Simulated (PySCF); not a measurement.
**Checking a proposed structure**

A compound C₇H₉OP gives the data below (simulated from a calculation) and was assigned the structure `C#C[P@@](=O)(C=C)/C=C/C`.

¹³C{¹H} NMR (computed): δ 141.8 (CH, 2C), 140.5 (CH2, 2C), 107.6 (C), 82.3 (C), 5.4 (CH3).

¹H NMR (300 MHz, computed): δ 6.74 (m, 2H), 6.47 (m, 2H), 6.27 (m, 2H), 2.10 (s, 3H).

Fast rotation and ring inversion assumed for equivalent nuclei, a single conformation, no solvent, non-relativistic. Geometry: GFN2-xTB; PBE0/pcSseg-1 with gauge-including orbitals; PySCF 2.14.

δ = σ(ref) − σ, references computed at the same level: ¹H, ¹³C against TMS.

Task: Compare with the shifts computed for the proposed structure, pairing carbons in order of shift.

Result: Numbering as in the mapped SMILES `[CH:1]#[C:2][P@@:3](=[O:4])([CH:5]=[CH2:6])/[CH:7]=[CH:8]/[CH3:9]` (H(Xn): hydrogen on atom n).

| atom | computed for proposal | given list | difference |
| --- | --- | --- | --- |
| C8 | 156.1 | 141.8 | +14.3 |
| C5 | 141.9 | 141.8 | +0.1 |
| C6 | 140.6 | 140.5 | +0.1 |
| C7 | 131.2 | 140.5 | -9.3 |
| C1 | 96.3 | 107.6 | -11.3 |
| C2 | 86.0 | 82.3 | +3.7 |
| C9 | 23.7 | 5.4 | +18.3 |

The rms difference is 10.5 ppm and the largest +18.3 ppm at C9 (allylic methyl carbon). The proposal also would give 7 carbon signals, not 5. The carbon types in order of shift don't match either: CH, CH, CH2, CH, CH, C, CH3 for the proposal against CH, CH, CH2, CH2, C, C, CH3 in the data. The proposal doesn't fit.

Task: Which isomer fits?

Result: SMILES C=CP(=O)(C#CC)C=C.

δC 141.8: alkene CH; an sp2 carbon of a C=C bond. δC 140.5: terminal =CH2 carbon; the olefinic region. δC 107.6, 82.3: alkyne carbon. δC 5.4: propargylic methyl carbon; saturated and bonded to C and H only.

Other isomers checked: COc1cccpc1C (rms 19.2 ppm); COc1cpccc1C (rms 19.6 ppm).

The data come from this structure; uniqueness wasn't tested.

Splittings by ³¹P in the carbon and heteronuclear signals aren't shown, as no couplings were computed. Shifts are as computed. Against solution values, carbons near 30 ppm lie about +3 ppm off and those near 130 ppm about +5 ppm. Of 1211 compounds with measured shifts, 218 miss one by over three times the rms of a fit or turn the order of signals round; such compounds aren't used in these exercises. Multiplicities follow the n + 1 count of equivalent neighbours, as no J values were calculated; m marks all less simple cases, F and P coupling included.

Timing: 4 timed runs behind this (PBE0/pcSseg-1 NMR shielding; inputs of 18 atoms) needed 35 s to 2.2 min of wall time each, on one thread of Arm Neoverse V2 (where recorded). Some hosts were shared with other jobs.
